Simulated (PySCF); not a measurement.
# Property card for (H2In-mu-NHMe)2 (C2H12In2N2)

Species: (H2In-mu-NHMe)2, C2H12In2N2.
Bonds: In1–N4, In1–N9, N4–C5, N4–In6, In6–N9, N9–C10. Hydrogens: H2, H3 on In1; H11 on N4; H12, H13, H14 on C5; H7, H8 on In6; H15 on N9; H16, H17, H18 on C10.

**PBE0-D3(BJ)/def2-SVP geometry optimisation, gas phase, def2 core potentials past Kr (PySCF)**

```
Point group                  : C2v
Rotational constants A, B, C : 1.599, 0.716, 0.555 GHz
```

PBE0/def2-SVPD ground state and vertical TDDFT (core frozen in the response) (PySCF):

```
Dipole moment                                          : 0.01 D
HOMO energy                                            : -7.14 eV
LUMO energy                                            : -0.53 eV
HOMO–LUMO gap                                          : 6.61 eV
Lowest singlet excitation                              : 5.41 eV (229 nm, f = 0.000)
Strongest line among the 10 lowest singlet transitions : S7 at 6.65 eV (186 nm, f = 0.342)
Lowest triplet excitation (Tamm–Dancoff)               : 5.22 eV
Static isotropic polarisability                        : 118.5 au
```

PBE0/pcSseg-1 (def2-TZVP on In) ground state and GIAO shieldings (PySCF):

```
Lowest Mulliken atomic charge                               : -0.81 e on N4/N9
Highest Mulliken atomic charge                              : +0.57 e on In1/In6
13C chemical shifts (computed TMS as zero) by class         : 38.5 (C5/C10) ppm
1H chemical shifts (computed TMS as zero) by class          : 5.08 (H2/H3/H7/H8), 2.75 (H12/H13/H14/H16/H17/H18), 0.64 (H11/H15) ppm
Isotropic shieldings of nuclei other than C and H, by class : 230 (N4/N9) ppm
Mayer bond orders between heavy atoms                       : In1–N4 0.50, In1–N9 0.50, N4–C5 0.96, N4–In6 0.50, In6–N9 0.50, N9–C10 0.96
```

Monoisotopic mass from the formula: 293.9078 u.

The rotational constants make it an asymmetric top with κ = (2B − A − C)/(A − C) = -0.69, nearer the prolate limit (−1). With B = h/(8π²I), that is 505.379 GHz u Å² over I, the principal moments of inertia are 316.1, 705.5 and 911.0 u Å² (most abundant isotopes). No computed singlet falls in the visible range (750 to 380 nm, 1.65 to 3.26 eV); S1 lies 2.15 eV above its blue end. In wavenumbers S1 is 43600 cm⁻¹ (1 eV = 8065.54 cm⁻¹). The largest Löwdin shares of the HOMO are 0.22 on N4, 0.22 on N9, 0.10 on In1 and 0.10 on In6. The principal polarisabilities are 113.7, 116.6 and 125.1 au; their mean is the isotropic value.

Atoms past krypton carry effective core potentials; spin–orbit coupling is left out. Atoms bound to In lack the heavy atom's spin–orbit term in their shielding, so their NMR values are less reliable.

One conformer stands for the species.

Wall time of the runs with 18 atoms in the input: PBE0/pcSseg-1 In:def2-TZVP NMR shielding, 54 s; TDDFT PBE0/def2-SVPD, 78 s; PBE0-D3(BJ)/def2-SVP geometry optimisation, 5.5 min. They ran on one thread of Arm Neoverse V1. The times give a sense of scale, and aren't a controlled comparison. The hosts were shared with other jobs, which can slow a run.
